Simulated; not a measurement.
Values are calculated unless marked as measured or tabulated.
Question: These are the eigenvalues of the occupied orbitals of an atom or ion with whole-number occupations (hartree). Code: a radial shooting solver on a logarithmic mesh with Libxc functionals. Model: scalar-relativistic Kohn-Sham, PBE, spin-polarised, spherical densities, finite nucleus; Fermi nuclear charge, rms radius of each element as measured or else 0.836 A^(1/3) + 0.57 fm.

orbital  eigenvalue
1s        -4149.913
2s        -773.8921
2p        -646.0011
3s        -195.6919
3p        -160.0652
3d        -128.5207
4s        -50.51247
4p        -38.86061
4d        -26.91997
4f        -14.20128
5s        -12.17371
5p         -8.58771
5d         -4.74785
6s         -2.86115
6p         -1.92827
7s         -0.91912

Which element is it, and in what charge state? The configuration may be excited. Open shells, if any, are filled with parallel spins first.

Answer: Z = 91, protactinium, charge +3: Pa3+ in [Rn] 7s2. The list shows which subshells hold electrons but not how many an open one holds; the 1s level, -4149.9 hartree, gives Z - s = 91.1 by -(Z - s)^2/2, which with screening and relativity narrows Z to a few neighbours, and the depths of the outer levels then fix element, charge and occupations together.

The run behind this took 0.32 s (wall time) on one thread (processor not recorded).
